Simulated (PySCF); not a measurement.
NQR parameters of `[O+]#[C-]->[Ru](<-[PH3])(<-[PH3])(<-[C-]#[O+])<-[C-]#[O+]`, C$_{3}$H$_{6}$O$_{3}$P$_{2}$Ru

Cartesian coordinates in Å; atom numbers follow the order of the lines, from 1:
```xyz
15

Ru   -0.008   -0.007    0.002
P    -0.023    0.017    2.315
H     0.696    1.029    3.003
H     0.484   -1.103    3.024
H    -1.258    0.147    3.003
P     0.008   -0.031   -2.311
H     0.668   -1.089   -2.989
H     0.601    1.052   -3.010
H    -1.222   -0.078   -3.017
C     1.905    0.000    0.015
O     3.058    0.006    0.023
C    -0.952    1.659   -0.021
O    -1.509    2.668   -0.031
C    -0.957   -1.671    0.015
O    -1.524   -2.674    0.023
```

Level of theory for the field gradients with picture change: PBE0/pcSseg-1 (x2c-TZVPall-2c with s functions decontracted on Ru, pcSseg-1 with s functions decontracted on P), 2c X2C, spin–orbit coupling included (SNSO), no solvent, finite nuclei, PBE0-D3(BJ)/def2-SVP geometry (PySCF 2.14 with density-fitted X2C routines).

Quadrupole moments (barn): 17O -0.02558.

(1) Give Vzz, the asymmetry η and eQq/h.

(2) What do the heavy atoms' gradients become without picture change?

Answers

(1) 
| nucleus | atoms | Vzz (au) | η | eQq/h (MHz) |
| --- | --- | --- | --- | --- |
| 17O | O11/O13/O15 | 0.317 | 0.20 | -1.90 |

(2) 
| atoms | with picture change | without |
| --- | --- | --- |
| Ru1 | 3.231 | 3.338 |

Vzz in au. Without picture change the untransformed operator acts on decoupled orbitals, whose amplitude near the nucleus is too large.

Cost: the PySCF run behind this (15 atoms in its input) took 11 min of wall time on one thread of Arm Neoverse V1, with a peak memory of 2.1 GiB. The host was shared with other jobs, which can slow a run.
